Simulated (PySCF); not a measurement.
Compound: C5H9AsFN.
Atom-mapped SMILES: `[CH3:1][C:2]([CH3:3])([AsH2:4])[C@@H:5]([F:6])[C:7]#[N:8]` (hydrogens: H9, H10, H11 on C1; H12, H13, H14 on C3; H15, H16 on As4; H17 on C5)

Method: PBE0-D3(BJ)/def2-SVP geometry optimisation, gas phase (PySCF); density fitting, grid level 1; the optimiser is geomeTRIC in internal coordinates, started from a GFN2-xTB structure.

Step 3: E = -70346.7899 eV
```
atom  x, y, z in Å  |  force x, y, z in eV/Å
C1     -1.0587    0.6787   -0.9492   -0.007  -0.006   0.013
C2     -0.1056   -0.0405    0.0035    0.007   0.003   0.000
C3     -0.8131   -1.1887    0.7172    0.019   0.001   0.004
As4     0.4799    1.2905    1.3923   -0.056   0.017  -0.015
C5      1.0629   -0.5887   -0.8236    0.016   0.027   0.035
F6      1.7318    0.4190   -1.4649    0.008   0.006  -0.019
C7      2.0216   -1.3746   -0.0309   -0.039  -0.037   0.015
N8      2.7481   -2.0258    0.5898    0.017   0.021  -0.012
H9     -0.5390    1.4555   -1.5269    0.002   0.006   0.001
H10    -1.8838    1.1512   -0.3957   -0.003  -0.001   0.001
H11    -1.5020   -0.0375   -1.6622    0.001  -0.005  -0.008
H12    -1.6990   -0.8163    1.2519    0.000   0.001   0.006
H13    -0.1622   -1.6925    1.4481    0.003  -0.004  -0.003
H14    -1.1570   -1.9470   -0.0073   -0.007  -0.005  -0.007
H15     1.2707    2.1587    0.4256    0.027   0.005  -0.014
H16     1.7198    0.5240    1.8300    0.021  -0.028   0.020
H17     0.6571   -1.2658   -1.6008   -0.007  -0.001  -0.017
```

Step 4: E = -70346.7928 eV
```
atom  x, y, z in Å  |  force x, y, z in eV/Å
C1     -1.0651    0.6758   -0.9548    0.007  -0.008   0.028
C2     -0.1083   -0.0360    0.0005   -0.007  -0.027  -0.025
C3     -0.8111   -1.1830    0.7212    0.018   0.012   0.002
As4     0.4771    1.3002    1.3811   -0.053   0.026   0.009
C5      1.0578   -0.5882   -0.8267    0.083   0.123   0.014
F6      1.7295    0.4200   -1.4714   -0.044  -0.056   0.018
C7      2.0216   -1.3681   -0.0343   -0.009  -0.014  -0.009
N8      2.7708   -2.0002    0.5791   -0.007   0.002   0.000
H9     -0.5490    1.4552   -1.5324   -0.001   0.009   0.001
H10    -1.8939    1.1427   -0.4024   -0.005   0.003  -0.002
H11    -1.5013   -0.0443   -1.6679   -0.002  -0.004  -0.010
H12    -1.6909   -0.8092    1.2651   -0.002   0.000   0.006
H13    -0.1530   -1.6873    1.4453   -0.002  -0.005  -0.003
H14    -1.1637   -1.9400   -0.0002   -0.008  -0.009  -0.005
H15     1.3252    2.1273    0.4269    0.028  -0.004  -0.010
H16     1.6738    0.4974    1.8727    0.020  -0.015   0.007
H17     0.6519   -1.2623   -1.6049   -0.016  -0.032  -0.018
```

Question: Estimate the geometry and energy of step 5. (The exact step hangs on the optimiser's Hessian estimate; all steps are aligned on step 4, rigid shifts and turns removed.)

Answer: E = -70346.7942 eV, largest force 0.112 eV/Å
```
atom  x, y, z in Å  |  force x, y, z in eV/Å
C1     -1.0692    0.6740   -0.9577    0.009  -0.004   0.017
C2     -0.1095   -0.0329   -0.0020   -0.009  -0.029  -0.019
C3     -0.8090   -1.1793    0.7232    0.013   0.009  -0.002
As4     0.4742    1.3085    1.3741   -0.024   0.017   0.007
C5      1.0564   -0.5859   -0.8288    0.059   0.094  -0.013
F6      1.7265    0.4194   -1.4796   -0.048  -0.046   0.029
C7      2.0228   -1.3629   -0.0371    0.014   0.009  -0.008
N8      2.7825   -1.9858    0.5727   -0.015  -0.010   0.005
H9     -0.5567    1.4570   -1.5340   -0.003   0.007   0.000
H10    -1.9014    1.1360   -0.4063   -0.003   0.000  -0.002
H11    -1.4999   -0.0479   -1.6726    0.000  -0.001  -0.007
H12    -1.6847   -0.8050    1.2736    0.000   0.000   0.002
H13    -0.1464   -1.6847    1.4424   -0.001  -0.005  -0.002
H14    -1.1678   -1.9358    0.0040   -0.005  -0.004  -0.003
H15     1.3628    2.1038    0.4290    0.016  -0.005  -0.004
H16     1.6421    0.4839    1.9007    0.010  -0.005   0.002
H17     0.6492   -1.2625   -1.6048   -0.012  -0.028  -0.003
```

The energy changes by -0.0014 eV. The first-order estimate −F·Δx gives -0.0013 eV and the mean of the old and new forces, exact on a quadratic surface, -0.0009 eV. The step makes an angle of 85° with the force vector and moves no atom by more than 0.044 Å.

What follows is the cost of the whole optimisation. Rough CPU time on one thread of a shared machine: about 3 min.

Run time: the PBE0-D3(BJ)/def2-SVP geometry optimisation behind this (17 atoms in its input) took 3.2 min on one thread (processor not recorded).
